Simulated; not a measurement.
Values are calculated unless marked as measured or tabulated.
Species: the chlorine ion Cl11+. Configuration: [He] 2s2 2p2.

Level of theory: scalar-relativistic Kohn-Sham, TASK exchange with Perdew-Wang LDA correlation, spin-unpolarised, spherical densities, finite nucleus; meta-GGA in the generalised Kohn-Sham scheme; Fermi nuclear charge, rms radius 3.3654 fm (a radial shooting solver on a logarithmic mesh with Libxc functionals).

Energy parts (eV):
part                      energy
total                 -10395.647
kinetic                10453.174
electron-nucleus      -22201.761
Hartree                 1811.448
exchange-correlation    -458.508

Orbitals (lengths in bohr, moments of r in powers of bohr; <r^-3> diverges for s and p1/2; r(90%) holds 90 % of the orbital's charge):
orbital  occ.  eigenvalue (eV)  <r^-3>  r(90%)    <r^2>      <r>
1s          2        -3216.359       -   0.162  0.01104  0.09060
2s          2        -607.5935       -   0.616   0.1888   0.4013
2p          2        -556.4486   132.2   0.572   0.1518   0.3537

The highest occupied level is 2p at -556.45 eV. The density falls to 0.001 e/bohr^3 at r = 1.18 bohr. The electron density at the nucleus is 3659 e/bohr^3 (large components only). Summed over all electrons, <r^2> = 0.7032 bohr^2, which gives a Langevin (diamagnetic) susceptibility term of -0.557 x 10^-6 cm^3/mol. For comparison, the ionisation energy in NIST's Atomic Spectra Database is 591.6 eV (semi-empirical). In exact Kohn-Sham theory the highest level is minus the ionisation energy, but local and semilocal functionals leave it too shallow, through self-interaction and a potential that decays too fast; potentials with the right tail come closer.

Beside tabulated values, note that spin-unpolarised runs miss the spin-polarisation part of the exchange energy of open shells.

Run time: the run behind this needed 0.08 s on one thread (processor not recorded).
